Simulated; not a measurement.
Reactions of C$_{2}$H$_{9}$BGe (`C[B](C)[GeH3]`).

Gas-phase electronic energies from the program, PBE0-D4/def2-TZVP geometries. CCSD(T)/CBS is the MP2 limit (def2-TZVPP, def2-QZVPP) plus CCSD(T) − MP2 in def2-TZVPP, frozen cores. This one scheme is used for every species, atoms too. No spin–orbit coupling; open shells (•) take unrestricted orbitals. Spin–orbit coupling would lower the free atoms: a little for B, C; clearly for Ge. For Ge outer-core shells are correlated without core-valence functions, so the limit isn't a true one: a few kJ/mol of doubt a bond, and 10 to 20 or more in all where bonds break to atoms. Scalar relativity is left out up to krypton. One conformer a species, not always the lowest.

(1) Order these by ΔE at CCSD(T)/CBS, lowest first. (Best estimate.)
A. `C[B](C)[GeH3]` + `[F][AlH2]` → `C[B]([GeH3])[AlH][F]` + CH₄
B. `C[B](C)[GeH3]` → `B[CH](C)[GeH3]`
C. `C[B](C)[GeH3]` + `CO[SiH3]` → `CB(C)[SiH3]` + `C[O][GeH3]`
D. `C[B](C)[GeH3]` + CH₃NH₂ → `CNB(C)C` + GeH₄
E. `C[B](C)[GeH3]` + `CN[SiH3]` → `C[N]([SiH3])[GeH3]` + `CBC`
F. `C[B](C)[GeH3]` → B• + 2 C• + Ge• + 9 H•

Largest T1 diagnostic: 0.014, for B•.

## Answers

(1) D (-34.6 kcal/mol), E (-3.4 kcal/mol), A (+6.4 kcal/mol), B (+11.8 kcal/mol), C (+19.4 kcal/mol), F (+1077.6 kcal/mol).

Wall-clock times of runs on species here (4 to 15 atoms): PBE0-D4/def2-TZVPP single point (14 runs), 0.25 to 20 s each; PBE0-D4/def2-TZVP vibrational analysis (13 runs), 1.7 s to 9.5 min each. They ran on 2 to 4 threads of various AMD EPYC and Arm Neoverse processors (where recorded). Some hosts were shared, so the times are rough. The program was a development build.
